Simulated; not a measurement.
Species: Rn II. Configuration: [Xe] 4f14 5d10 6s1.5 6p5.5 (fractional occupations, a model configuration). All-electron calculation, scalar-relativistic Kohn-Sham, PBE, spin-polarised, spherical densities, finite nucleus; open shells are filled with parallel spins first (spin-orbit coupling, left out, can overturn this in heavy ions); Fermi nuclear charge, rms radius 5.6915 fm. Program: a radial shooting solver on a logarithmic mesh with Libxc functionals.

Normalised radial functions P(r) = r R(r), r in bohr:

```
   r/bohr * 5d up, o 6p up (the largest magnitude, 1.11, reaches the edge; | marks zero, & curves that meet)
 0.003062                             &
 0.004117                             &
  0.00558                             &
 0.007502                             *o
  0.01017                             *o
  0.01378                             * o
  0.01853                             |*o
  0.02511                             | *o
  0.03376                             |  &
  0.04575                             | o  *
    0.062                             o       *
  0.08336                           o |         *
    0.113                         o   |        *
   0.1519                          o  |   *
   0.2059                       *     | o
    0.279               *             |     o
   0.3751                  *          |   o
   0.5084                         o   |  *
   0.6835                    o        |                   *
   0.9263                         o   |                          *
    1.245                             |       o             *
    1.688                             |           *    o
    2.287                             |   *             o
    3.075                             |*          o
    4.168                             *    o
    5.604                             * o
    7.595                             &
```

5d up: eigenvalue -56.535 eV, 2 radial nodes at r = 0.171, 0.480 bohr, <r> = 1.07 bohr, 90 % of the charge inside 1.59 bohr. 6p up: eigenvalue -16.596 eV, 4 radial nodes at r = 0.0650, 0.186, 0.436, 1.04 bohr, <r> = 2.32 bohr, 90 % of the charge inside 3.39 bohr.

Cost: the run behind this took 0.3 s of wall time on one thread (processor not recorded).
